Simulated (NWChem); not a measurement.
```csv
,SMILES,formula,geometry optimised at
A,[OH][Pb][Cl],"PbHOCl, singlet",PBE0/def2-SVP
B,[CH3][Cd][Cl],CH3CdCl,PBE0/def2-SVP
C,O[Si]Cl,"SiHOCl, singlet",PBE0/def2-SVP
D,[Zn]([Cl])[CH3],CH3ClZn,PBE0/def2-SVP
```

**Question.** Rank by static isotropic polarisability, lowest first, as NWChem gives it at B3LYP/def2-SVPD; def2 core potentials past Kr. Flexible species stand in one conformer each, which need not be the lowest.

**Answer.** C (49.2 bohr³), D (52.2 bohr³), B (60.2 bohr³), A (63.0 bohr³)
